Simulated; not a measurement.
Species: Fm+. Configuration: [Rn] 5f12 7s1 (the NIST ground configuration).

Calculated with a radial shooting solver on a logarithmic mesh with Libxc functionals: Dirac Kohn-Sham, PBE, spin-unpolarised, spherical densities, finite nucleus; open shells fill j = l - 1/2 first; Fermi nuclear charge, rms radius 5.89 fm (estimated from 0.836 A^(1/3) + 0.57 fm).

Energy parts (eV):
| part | energy |
|---|---|
| total | -949159.55 |
| kinetic | 1221540.07 |
| electron-nucleus | -2504743.65 |
| Hartree | 349303.21 |
| exchange-correlation | -15259.18 |

Orbitals (lengths in bohr, moments of r in powers of bohr; <r^-3> diverges for s and p1/2; r(90%) holds 90 % of the orbital's charge):
| orbital | occ. | eigenvalue (eV) | <r^-3> | r(90%) |
|---|---|---|---|---|
| 1s1/2 | 2 | -142143.4 | - | 0.0225 |
| 2s1/2 | 2 | -27432.05 | - | 0.0789 |
| 2p1/2 | 2 | -26572.13 | - | 0.0677 |
| 2p3/2 | 4 | -20725.95 | 48060 | 0.0828 |
| 3s1/2 | 2 | -7107.177 | - | 0.192 |
| 3p1/2 | 2 | -6704.162 | - | 0.184 |
| 3p3/2 | 4 | -5327.997 | 12370 | 0.212 |
| 3d3/2 | 4 | -4692.516 | 2221 | 0.188 |
| 3d5/2 | 6 | -4428.071 | 1620 | 0.196 |
| 4s1/2 | 2 | -1898.454 | - | 0.400 |
| 4p1/2 | 2 | -1710.105 | - | 0.400 |
| 4p3/2 | 4 | -1336.549 | 3419 | 0.454 |
| 4d3/2 | 4 | -1038.828 | 586.6 | 0.456 |
| 4d5/2 | 6 | -972.4976 | 414.9 | 0.471 |
| 4f5/2 | 6 | -580.1792 | 107.6 | 0.464 |
| 4f7/2 | 8 | -561.7575 | 99.50 | 0.471 |
| 5s1/2 | 2 | -439.9049 | - | 0.800 |
| 5p1/2 | 2 | -361.9269 | - | 0.830 |
| 5p3/2 | 4 | -265.2763 | 878.6 | 0.946 |
| 5d3/2 | 4 | -151.0410 | 129.2 | 1.06 |
| 5d5/2 | 6 | -136.7554 | 89.48 | 1.10 |
| 6s1/2 | 2 | -66.1982 | - | 1.79 |
| 6p1/2 | 2 | -43.1040 | - | 2.03 |
| 6p3/2 | 4 | -28.4995 | 120.9 | 2.47 |
| 5f5/2 | 6 | -12.6509 | 12.11 | 1.78 |
| 5f7/2 | 6 | -10.6952 | 10.72 | 1.87 |
| 7s1/2 | 1 | -9.5564 | - | 5.10 |

The highest occupied level is 7s1/2 at -9.556 eV. The density falls to 0.001 e/bohr^3 at r = 4.36 bohr.

Cost: the run behind this took 0.26 s on one thread (processor not recorded).
